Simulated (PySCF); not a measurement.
C4H6Se.
Z-matrix (Å and degrees, PBE0-D3(BJ)/def2-SVP geometry), rows numbered from 1:
```
C 
C   1  1.3516
C   2  1.4967  1  122.63
C   2  1.4528  1  117.47  3  -179.93
Se  4  1.7644  2  126.55  1  -179.95
H   1  1.0934  2  121.67  3    -0.13
H   1  1.0937  2  121.00  3   179.90
H   3  1.1010  2  110.50  1  -120.33
H   3  1.1007  2  110.55  1   122.58
H   3  1.0981  2  111.29  1     1.06
H   4  1.0991  2  114.78  1    -0.01
```

Theory: core-valence-separated Tamm–Dancoff BHandHLYP/aug-pcX-1 (pcseg-1 on H, def2-SVPD on Se) in PySCF, non-relativistic, gas phase, PBE0-D3(BJ)/def2-SVP geometry. No empirical shift is added; at this level the pattern usually sits a few eV under experiment.

(1) What does the C 1s absorption edge look like?

Answers

(1) 
```csv
E (eV),f,core hole on,main final orbital,polarisation
281.60,0.0519,C1,LUMO (77 %),normal to the local trigonal plane
281.69,0.0724,C4,LUMO (86 %),normal to the local trigonal plane
282.64,0.0365,C2,LUMO (71 %),normal to the local trigonal plane
283.56,0.0000,C3,LUMO (99 %),–
284.65,0.0367,C2,LUMO+4 (43 %),normal to the local trigonal plane
285.66,0.0085,C3,LUMO+1 (45 %),–
286.04,0.0091,C3,LUMO+4 (69 %),–
286.24,0.0102,C1,LUMO+1 (78 %),in the local trigonal plane
286.38,0.0286,C3,spread,–
286.57,0.0027,C1,LUMO+4 (57 %),normal to the local trigonal plane
286.80,0.0318,C1,spread,in the local trigonal plane
286.92,0.0255,C3,LUMO+7 (68 %),–
286.98,0.0022,C3,LUMO+2 (42 %),–
287.19,0.0000,C2,LUMO+1 (87 %),–
287.33,0.0107,C3,spread,–
287.54,0.0153,C4,LUMO+1 (35 %),in the local trigonal plane
287.57,0.0059,C4,LUMO+4 (61 %),normal to the local trigonal plane
287.64,0.0022,C3,LUMO+3 (49 %),–
287.82,0.0013,C1,LUMO+2 (33 %),in the local trigonal plane
```

The first line with a tenth or more of the strongest one's intensity is at 281.60 eV (f = 0.052), with the hole on C1 (terminal =CH2 carbon), polarised normal to the local trigonal plane: a 1s→π* resonance. The strongest listed is at 281.69 eV (f = 0.072; C4, 1s→π*).

Roots within 0.03 eV whose holes lie on the same, on equivalent or on shared atoms are summed into one line, and the highest roots are left out, as the search may have cut off their partners. Final orbitals are the ground state's empty Kohn–Sham orbitals. A dash: too weak, shared between unlike atoms, or no plane or axis to refer to.

Question: What is the summed oscillator strength of the listed C K lines, and their intensity-weighted mean energy?

Answer: Σf = 0.352 over 19 lines from 281.60 to 287.82 eV; the weighted mean is 284.30 eV. The strongest line holds 21 % of the sum.

Only the lowest roots of each edge were sought. The BHandHLYP/aug-pcX-1 (pcseg-1 on H, def2-SVPD on Se) calculation is non-relativistic and has no spin–orbit coupling, an omission that weighs most on selenium.

One conformer stands for the species.

The PySCF run behind this (11 atoms in its input) took 9.7 s of wall time on one thread of AMD EPYC 7B13, with a peak memory of 0.89 GiB. The host was shared, so the time is rough.
